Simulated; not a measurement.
Values are calculated unless marked as measured or tabulated.
U III, 90 electrons, occupied as [Rn] 5f2 7p2 (not the ground configuration).

Code: a radial shooting solver on a logarithmic mesh with Libxc functionals. Model: scalar-relativistic Kohn-Sham, PBE, spin-polarised, spherical densities, point nucleus; open shells are filled with parallel spins first (spin-orbit coupling, left out, can overturn this in heavy ions).

Energy parts (hartree):
| part | energy |
|---|---|
| total | -27977.8930 |
| kinetic | 32950.5940 |
| electron-nucleus | -70790.2417 |
| Hartree | 10332.7866 |
| exchange-correlation | -471.0319 |

Orbitals (lengths in bohr, moments of r in powers of bohr):
| orbital | occ. | eigenvalue (hartree) | <r^4> | <1/r> | <r^2> |
|---|---|---|---|---|---|
| 1s up | 1 | -4267.867 | 1.951e-07 | 123.1 | 0.0002612 |
| 1s down | 1 | -4267.867 | 1.951e-07 | 123.1 | 0.0002612 |
| 2s up | 1 | -798.6930 | 0.00002674 | 28.98 | 0.003904 |
| 2s down | 1 | -798.6927 | 0.00002674 | 28.98 | 0.003904 |
| 2p up | 3 | -663.1975 | 0.00002441 | 24.15 | 0.003497 |
| 2p down | 3 | -663.1970 | 0.00002441 | 24.15 | 0.003497 |
| 3s up | 1 | -202.3273 | 0.0009438 | 10.68 | 0.02501 |
| 3s down | 1 | -202.3199 | 0.0009437 | 10.68 | 0.02501 |
| 3p up | 3 | -164.7359 | 0.001128 | 9.319 | 0.02686 |
| 3p down | 3 | -164.7281 | 0.001128 | 9.319 | 0.02686 |
| 3d up | 5 | -132.2476 | 0.0008713 | 8.647 | 0.02237 |
| 3d down | 5 | -132.2416 | 0.0008713 | 8.647 | 0.02236 |
| 4s up | 1 | -52.22426 | 0.01909 | 4.657 | 0.1155 |
| 4s down | 1 | -52.21905 | 0.01909 | 4.657 | 0.1155 |
| 4p up | 3 | -39.95111 | 0.02658 | 4.093 | 0.1350 |
| 4p down | 3 | -39.94670 | 0.02658 | 4.092 | 0.1350 |
| 4d up | 5 | -27.63895 | 0.03345 | 3.697 | 0.1474 |
| 4d down | 5 | -27.63415 | 0.03344 | 3.697 | 0.1474 |
| 4f up | 7 | -14.59112 | 0.03872 | 3.353 | 0.1472 |
| 4f down | 7 | -14.58368 | 0.03867 | 3.353 | 0.1472 |
| 5s up | 1 | -12.29698 | 0.3456 | 2.097 | 0.4968 |
| 5s down | 1 | -12.27174 | 0.3441 | 2.100 | 0.4958 |
| 5p up | 3 | -8.50849 | 0.5705 | 1.808 | 0.6324 |
| 5p down | 3 | -8.47470 | 0.5672 | 1.811 | 0.6307 |
| 5d up | 5 | -4.52549 | 1.166 | 1.501 | 0.8800 |
| 5d down | 5 | -4.48193 | 1.159 | 1.505 | 0.8771 |
| 5f up | 2 | -0.95422 | 8.903 | 0.9781 | 2.149 |
| 5f down | 0 | -0.90504 | 9.118 | 0.9753 | 2.174 |
| 6s up | 1 | -2.58846 | 7.604 | 0.9135 | 2.320 |
| 6s down | 1 | -2.53830 | 7.704 | 0.9102 | 2.334 |
| 6p up | 3 | -1.63316 | 16.61 | 0.7435 | 3.383 |
| 6p down | 3 | -1.59191 | 16.85 | 0.7391 | 3.410 |
| 7p up | 2 | -0.49940 | 452.3 | 0.3076 | 18.13 |

The highest occupied level is 7p up at -13.589 eV. The configuration is held as typed, so some empty levels lie below it. The density falls to 0.001 e/bohr^3 at r = 5.24 bohr.

Cost: the run behind this needed 0.53 s of wall time on one thread of Intel Xeon Platinum 8259CL. The host was shared with other jobs, which can slow a run.
